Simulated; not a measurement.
Reactions of GaH₆OPSi (`OP[SiH2][GaH2]`).

Computed with an electronic-structure code on PBE0-D4/def2-TZVP structures; ΔE is electronic, products minus reactants. CCSD(T)/CBS adds triple-zeta CCSD(T) − MP2 to the extrapolated MP2 energy (def2 sets, frozen cores). This one scheme is used for every species. DFT in def2-TZVPP. B3LYP here is the variant with VWN-RPA as its local correlation; programs differ in this. For Ga, Se outer-core shells are correlated without core-valence functions, which leaves a few kJ/mol of doubt a bond. Scalar relativity is left out up to krypton. Each species was taken in one conformer, which may not be the lowest. Close contacts that the SMILES don't draw, and that count in the energies: Ga···O 2.19 Å in `OP[SiH2][GaH2]`; Ga···O 2.20 Å in `O[Si](O)(O)[O][GaH2]`.

| reaction | ωB97M-V (eV) | CCSD/CBS(def2) (eV) | HF/CBS(def2) (eV) | B3LYP-D4 (eV) | CCSD(T)/CBS(def2) (eV) |
| --- | --- | --- | --- | --- | --- |
| `OP[SiH2][GaH2]` + `N#CO` → `N#C[O][GaH2]` + `OP[SiH3]` | -0.50 | -0.54 | -0.96 | -0.58 | -0.50 |
| `OP[SiH2][GaH2]` + `CC[SiH2]C` → `CC[SiH2]PO` + `C[SiH2][GaH2]` | 0.44 | 0.40 | 0.26 | 0.37 | 0.43 |
| `OP[SiH2][GaH2]` + `[CH3][AlH][Cl]` → `[CH3][Al]([Cl])[GaH2]` + `OP[SiH3]` | 0.36 | 0.28 | 0.08 | 0.27 | 0.32 |
| `OP[SiH2][GaH2]` + SiH₄ → `OP[SiH3]` + `[SiH3][GaH2]` | 0.45 | 0.40 | 0.20 | 0.40 | 0.44 |
| `OP[SiH2][GaH2]` + `Cl[SiH]1CN1` → `P[SiH2][GaH2]` + `O[Si]1(Cl)CN1` | -0.93 | -1.02 | -1.18 | -0.97 | -0.98 |
| `OP[SiH2][GaH2]` + `P[SiH2][SeH]` → `P[SiH2][GaH2]` + `OP[SiH2][SeH]` | 0.40 | 0.35 | 0.18 | 0.32 | 0.39 |
| `OP[SiH2][GaH2]` + `CCO` → `CC[O][GaH2]` + `OP[SiH3]` | -0.06 | -0.11 | -0.36 | -0.14 | -0.08 |
| `OP[SiH2][GaH2]` + `CCO[Si](O)(O)O` → `O[Si](O)(O)[O][GaH2]` + `CC[SiH2]PO` | -1.21 | -1.25 | -1.26 | -1.13 | -1.24 |
| `OP[SiH2][GaH2]` + `B[SeH]` → `[BH2][GaH2]` + `OP[SiH2][SeH]` | 1.03 | 0.96 | 0.73 | 1.00 | 1.03 |
| `OP[SiH2][GaH2]` + `[NH2][AlH2]` → `[NH2][AlH][GaH2]` + `OP[SiH3]` | 0.41 | 0.33 | 0.12 | 0.34 | 0.37 |

Largest T1 diagnostic: 0.015, for `N#C[O][GaH2]`.

Wall times of runs on species here (4 to 15 atoms): PBE0-D4/def2-TZVPP single point (24 runs), 0.45 to 14 s each on 2 to 4 threads, plus one NVIDIA H100 GPU for 2 of the runs; PBE0-D4/def2-TZVP vibrational analysis (21 runs), 9 s to 3 min each on 2 to 4 threads, plus one NVIDIA H100 GPU for 3 of the runs. They ran on various AMD EPYC, Arm Neoverse and Intel Xeon processors (where recorded). Some hosts and some GPUs were shared, so the times are rough. The program was a development build.
